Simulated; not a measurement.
Someone proposes this structure and relaxes it. C2H4OSi2, drawn as O1[SiH2]C2=C1[SiH2]2.

```xyz
9

C     -0.1812     0.2925     0.1748
Si     1.6087     0.4880     0.3619
O      1.3253    -0.9232    -0.5448
C     -0.0290    -0.8243    -0.5295
Si    -1.7950    -0.4212    -0.3356
H      2.0021     0.3312     1.7619
H      2.0817     1.6786    -0.3249
H     -2.5360    -0.9891     0.7966
H     -2.4766     0.3675    -1.3604
```
Charge 0, spin multiplicity 1.

**Question.** Does this structure survive relaxation with PBE/def2-TZVP, restricted as run, and what comes out?

**Answer.** After 9 energy evaluations the energy has fallen by 31.6 kcal/mol and the skeleton survives, distorted: every drawn bond is kept. The diagonal of the four-membered ring, Si2–C4, shortens (2.28 → 2.07 Å) enough to be counted as a bond by distance. The end point (Cs): minimum.

Final geometry:
Distances (Å): C1–Si2 1.824, C1–C4 1.393, C1–Si5 1.824, Si2–O3 1.759, Si2–C4 2.071, Si2–H6 1.492, Si2–H7 1.492, O3–C4 1.376, C4–Si5 1.800, Si5–H8 1.493, Si5–H9 1.493; angles (°): Si2–C1–C4 78.9, Si2–C1–Si5 145.4, C4–C1–Si5 66.5, C1–Si2–O3 82.4, C1–Si2–C4 41.3, C1–Si2–H6 119.2, C1–Si2–H7 119.2, O3–Si2–C4 41.1, O3–Si2–H6 110.7, O3–Si2–H7 110.7, C4–Si2–H6 124.0, C4–Si2–H7 123.9, H6–Si2–H7 110.8, Si2–O3–C4 81.7, C1–C4–Si2 59.8, C1–C4–O3 117.0, C1–C4–Si5 68.3, Si2–C4–O3 57.2, Si2–C4–Si5 128.1, O3–C4–Si5 174.7, C1–Si5–C4 45.2, C1–Si5–H8 121.4, C1–Si5–H9 121.4, C4–Si5–H8 121.9, C4–Si5–H9 121.9, H8–Si5–H9 110.7.

Another start of this set ends 70.6 kcal/mol lower at this level (bonds 1 C–C, 2 C–H, 2 C–Si, 2 H–Si, 2 O–Si; Cs). Bonds are judged by distance (1.2 times the sum of covalent radii, 1.32 for bridging hydrogen, 1.5 where pieces are held stiffly; atoms across a flat four-ring of two O, N, S or halogen bridges, and doubly bridged s-block atoms, are not joined).
